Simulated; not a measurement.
Values are calculated unless marked as measured or tabulated.
Fractional charge and spin in the 6p shell of francium: the spin-up occupation runs from 2 to 3 and the spin-down occupation from 2 to 3; the fullest corner is Fr, [Hg] 7s(up 0.5, down 0.5) 6p(up 3, down 3). Level of theory: scalar-relativistic Kohn-Sham, r2SCAN, spin-polarised, spherical densities, finite nucleus; meta-GGA in the generalised Kohn-Sham scheme; Fermi nuclear charge, rms radius of each element as measured or else 0.836 A^(1/3) + 0.57 fm (a radial shooting solver on a logarithmic mesh with Libxc functionals). Energy (eV) minus the two flat planes that join the four corners (they meet along the diagonal where the two added fractions sum to one electron); zero is where a piecewise linear energy would lie.

down \ up       2     2.5       3
2           0.000  -1.091   0.000
2.5        -1.091   0.244  -0.970
3           0.000  -0.970   0.000

Corners above the fullest one (they belong to Fr+ and the next ion): (up 3, down 2) 16.595 eV, (up 2, down 3) 16.595 eV, (up 2, down 2) 42.440 eV. With half an added electron in each spin the energy lies 0.244 eV from the planes, and with half an added electron in spin up alone -1.091 eV. The planes are only a guide here: the flat-plane condition holds for ground states with one frontier orbital, while this shell lies below other occupied shells, so the corners above the fullest one are inner-hole states and not the ground states of those ions.

Timing: 6 timed runs behind this needed 0.36 to 0.39 s of wall time each (median 0.38 s), on one thread of Arm Neoverse N1. The hosts were shared with other jobs.
